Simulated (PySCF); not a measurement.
Molecule: `CC(C)(C)S(=O)(=O)O`, C4H10O3S.

Molfile (atoms numbered from 1):
```
C4H10O3S
     RDKit          3D

 18 17  0  0  0  0  0  0  0  0999 V2000
   -0.0287    0.4873    1.2056 C   0  0  0  0  0  0  0  0  0  0  0  0
   -0.2842    0.1648   -0.2602 C   0  0  0  0  0  0  0  0  0  0  0  0
   -1.6274   -0.5353   -0.4589 C   0  0  0  0  0  0  0  0  0  0  0  0
   -0.1480    1.3882   -1.1574 C   0  0  0  0  0  0  0  0  0  0  0  0
    0.9589   -1.0568   -0.7914 S   0  0  0  0  0  6  0  0  0  0  0  0
    0.9965   -2.1606    0.1599 O   0  0  0  0  0  0  0  0  0  0  0  0
    0.8087   -1.2901   -2.2125 O   0  0  0  0  0  0  0  0  0  0  0  0
    2.3531   -0.2315   -0.5859 O   0  0  0  0  0  0  0  0  0  0  0  0
   -0.7951    1.1949    1.5565 H   0  0  0  0  0  0  0  0  0  0  0  0
   -0.0806   -0.4187    1.8255 H   0  0  0  0  0  0  0  0  0  0  0  0
    0.9552    0.9583    1.3443 H   0  0  0  0  0  0  0  0  0  0  0  0
   -2.4347    0.1472   -0.1534 H   0  0  0  0  0  0  0  0  0  0  0  0
   -1.7784   -0.8058   -1.5134 H   0  0  0  0  0  0  0  0  0  0  0  0
   -1.6932   -1.4480    0.1507 H   0  0  0  0  0  0  0  0  0  0  0  0
   -0.9182    2.1234   -0.8786 H   0  0  0  0  0  0  0  0  0  0  0  0
    0.8389    1.8587   -1.0440 H   0  0  0  0  0  0  0  0  0  0  0  0
   -0.2867    1.1184   -2.2135 H   0  0  0  0  0  0  0  0  0  0  0  0
    2.8186   -0.6640    0.1463 H   0  0  0  0  0  0  0  0  0  0  0  0
  1  2  1  0
  2  3  1  0
  2  4  1  0
  2  5  1  0
  5  6  2  0
  5  7  2  0
  5  8  1  0
  1  9  1  0
  1 10  1  0
  1 11  1  0
  3 12  1  0
  3 13  1  0
  3 14  1  0
  4 15  1  0
  4 16  1  0
  4 17  1  0
  8 18  1  0
M  END
```

Geometry PBE0-D3(BJ)/def2-SVP throughout; GIAO in PySCF, gas phase, one conformer, non-relativistic; equivalent atoms averaged; functional PBE0.

For orientation, cc-pVDZ gives these shifts δ (against TMS, CS2, H2O at the same level): C2 65.8, C1/C3/C4 24.4, S5 321.3, O6/O7 206.7, O8 181.4, H9/H10/H11/H12/H13/H14/H15/H16/H17 1.29, H18 3.22 ppm.

A run gave: C2 44.5, C1/C3/C4 23.9, S5 -1.3, O6/O7 128.8, O8 85.1, H9/H10/H11/H12/H13/H14/H15/H16/H17 1.12, H18 -0.08 ppm (shifts δ (against TMS, CS2, H2O at the same level)).

Problem. Which basis set was used in that run?
A. 6-31G*
B. aug-cc-pVDZ
C. def2-SVP
D. 6-311+G(2d,p)
E. STO-3G

Solution. E. S5 tells them apart best: STO-3G gives -1.3, 6-31G* gives 332.3, def2-SVP gives 347.8, aug-cc-pVDZ gives 328.0, 6-311+G(2d,p) gives 379.6 ppm.

Wall-clock times with 18 atoms in the input: PBE0/STO-3G NMR shielding, 5.3 s; PBE0/6-31G* NMR shielding, 16 s; PBE0/def2-SVP NMR shielding, 19 s; PBE0/cc-pVDZ NMR shielding, 21 s; PBE0/aug-cc-pVDZ NMR shielding, 46 s; PBE0/6-311+G(2d,p) NMR shielding, 47 s. They ran on one thread (processor not recorded). The times give a sense of scale, and aren't a controlled comparison.
